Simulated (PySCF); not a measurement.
## What builds the second ionisation energy along the noble gases

Calculated with PySCF 2.14 from differences of total energies of unrestricted determinants, without spin-orbit coupling. Each column adds one step, in eV (sums use unrounded values): valence MP2, valence CCSD, valence triples, then the next inner shell at CCSD(T) (Ne 1s, Ar 2s 2p, Kr 3s 3p 3d, Xe 4s 4p 4d, Rn 5s 5p 5d). References (NIST) marked * lie between the lowest fine-structure levels; the others compare directly ((s) semi-empirical, (t) theoretical).

```tsv
element	UHF	+ MP2	+ CCSD	+ (T)	+ inner shell	sum	reference
Ne [He] 2s2 2p5 → [He] 2s2 2p4 (x2c-TZVPPall, spin-free X2C)	39.266	1.444	-0.065	0.023	0.010	40.678	40.963 *
Ar [Ne] 3s2 3p5 → [Ne] 3s2 3p4 (x2c-TZVPPall, spin-free X2C)	26.367	0.975	-0.035	0.033	0.012	27.352	27.630 *
Kr [Ar] 3d10 4s2 4p5 → [Ar] 3d10 4s2 4p4 (x2c-TZVPPall, spin-free X2C)	23.252	0.823	0.005	0.029	0.028	24.138	24.360 *
Xe [Kr] 4d10 5s2 5p5 → [Kr] 4d10 5s2 5p4 (x2c-TZVPPall, spin-free X2C)	20.100	0.656	0.027	0.025	0.082	20.890	20.975 (s) *
Rn [Xe] 4f14 5d10 6s2 6p5 → [Xe] 4f14 5d10 6s2 6p4 (x2c-TZVPPall, spin-free X2C)	18.863	0.665	0.038	0.026	0.087	19.680	18.99 ± 0.06 (t) *
```

What remains against the references is mostly basis incompleteness and, for starred values, spin-orbit coupling.

These are valence bases, so the inner-shell step is incomplete.
